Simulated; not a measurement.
Consider the formal exchange of groups at a Ti–Cl bond: `[F][Ti]([F])([SH])[Cl]` + `FC=C(F)F` → `[F][Ti]([F])([F])[SH]` + `FC(F)=CCl`.

Isolated molecules relaxed with PBE0-D4/def2-TZVP; ΔE leaves out vibrations. CBS: MP2 limit from def2 TZ/QZ plus the TZ coupled-cluster correction, frozen cores. Functionals use def2-TZVPP. For Ti outer-core shells are correlated without core-valence functions, which leaves a few kJ/mol of doubt a bond. Scalar relativity is left out up to krypton. Each species was taken in one conformer, which may not be the lowest.

```csv
level,ΔE (kJ/mol)
revPBE-D4,-54.3
r2SCAN-D4,-50.5
r2SCAN0-D4,-49.0
ωB97M-V,-52.9
BLYP,-50.5
BHLYP,-47.6
CAM-B3LYP,-52.9
RPA@PBE/def2-TZVPP,-48.5
```

(1) What does CCSD(T)/CBS give? (An estimate is asked.)

Largest T1 diagnostic among the species: 0.025, so the coupled-cluster value is less sure than usual.

Answers

(1) The program gave: -48.3 kJ/mol. The listed levels differ from it by -6.0, -2.2, -0.7, -4.6, -2.2, 0.7, -4.6, -0.2 kJ/mol.

In def2-TZVPP, CCSD(T) changes the Hartree–Fock value by −3.9 kJ/mol (the triples alone add +3.4 kJ/mol) and MP2 changes it by −6.0 kJ/mol. Leaving LDA and LC-ωPBE aside and taking each functional with its dispersion term where it has one, the values, not all of them listed here, spread over 10.3 kJ/mol, from ωB97X-V to BHLYP-D4. LDA lies +3.0 kJ/mol from PBE without D4.

CCSD(T)/CBS has its own doubt, a few kJ/mol and more with outer-core shells, so smaller differences from it don't rank the levels.

Wall-clock times of runs on species here (6 atoms): revPBE-D4/def2-TZVPP single point (4 runs), 0.95 to 7 s each; r2SCAN-D4/def2-TZVPP single point (4 runs), 2.2 to 16 s each; B97M-V/def2-TZVPP single point (4 runs), 2.9 to 22 s each; CCSD(T)/def2-TZVPP single point (4 runs), 32 s to 3.5 min each. They ran on 2 to 4 threads of Intel Xeon Platinum 8488C or Intel Xeon at 2.5 GHz (where recorded). Some hosts were shared, so the times are rough. The program was a development build.
